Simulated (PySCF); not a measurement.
I2In (SMILES [I][In+][I]), charge +1, singlet, at a GFN2-xTB geometry (such geometries of metal compounds can be far from the true shape) (core potentials on I, In); M06L/def2-SV(P) (PySCF).

This input is right and runs as meant.

PySCF was given this input:
```python
from pyscf import gto, scf, dft

mol = gto.Mole()
mol.atom = '''
    In    0.000000    0.000000    0.000000
    I    -0.000000   -0.000000   -2.718546
    I     0.000000    0.000000    2.718546
'''
mol.basis = 'def2-sv(p)'
mol.ecp = {'I': 'def2-sv(p)', 'In': 'def2-sv(p)'}
mol.charge = 1
mol.spin = 0
mol.verbose = 5
mol.build()

mf = dft.RKS(mol)
mf.xc = 'm06l'
mf.kernel()
```

It converges to -785.83310 Eh.

Edit:
```diff
 '''
-mol.basis = 'def2-sv(p)'
-mol.ecp = {'I': 'def2-sv(p)', 'In': 'def2-sv(p)'}
+mol.basis = 'def2-ssv(p)'
+mol.ecp = {'I': 'def2-ssv(p)', 'In': 'def2-ssv(p)'}
 mol.charge = 1
```

Problem. What does the program do after this edit?

Solution. The basis name is misspelt as def2-ssv(p). The program stops before any SCF cycle: `pyscf.lib.exceptions.BasisNotFoundError: def2-ssv(p)`.

Edit:
```diff
 mol.spin = 0
+mol.unit = 'Bohr'
 mol.build()
```

Problem. Predict the outcome of the edited job.

Solution. unit='Bohr' was typed over coordinates in ångström. The run ends without an error, but with the wrong result: -781.71609 Eh against -785.83310 Eh for the correct input (4.12 Eh). Signs: nuclear repulsion 501.19 Eh in place of 265.22 Eh.

Edit:
```diff
 mol.atom = '''
-    In    0.000000    0.000000    0.000000
-    I    -0.000000   -0.000000   -2.718546
-    I     0.000000    0.000000    2.718546
+Inx    0.00000000    0.00000000    0.00000000
+I    -0.00000000   -0.00000000   -2.71854578
+I     0.00000000    0.00000000    2.71854578
 '''
```

Problem. What happens when this is run?

Solution. The element symbol of atom 1 was typed as Inx. The program stops before any SCF cycle: `RuntimeError: Unsupported atom symbol INX`.

Edit:
```diff
 mf = dft.RKS(mol)
-mf.xc = 'm06l'
+mf0 = mf
+mf = mf0.density_fit(auxbasis='def2-universal-jkfit')
+mf0.xc = 'm06l'
 mf.kernel()
```

Problem. Predict the outcome of the edited job.

Solution. xc was set on the first object after density_fit() had made a second one. The run ends without an error, but with the wrong result: -784.21295 Eh against -785.83310 Eh for the correct input (1016.7 kcal/mol). Signs: functional in use LDA,VWN in place of m06l.
